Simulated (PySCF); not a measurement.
Method: PBE-D3(BJ)/def2-TZVP // PBE-D3(BJ)/def2-SVP (PySCF). Gas-phase values, no solvent. 

Reference species: [W(Cl)3(CH3)3] (neutral, multiplicity 1).

```
Item                                                            Result
------------------------------------------------------------  --------
HOMO                                                          -7.11 eV
mean distance from the central atom to its bonded neighbours   2.252 Å
```

Changed species: [W(Cl)6] (0 of 6 Cl replaced by CH3; the reference has 3 of 6 Cl replaced by CH3).

Give the shifts of the HOMO and mean distance from the central atom to its bonded neighbours.

the HOMO falls by 0.74 eV, to -7.85 eV; the mean distance from the central atom to its bonded neighbours increases by 0.068 Å, to 2.320 Å.
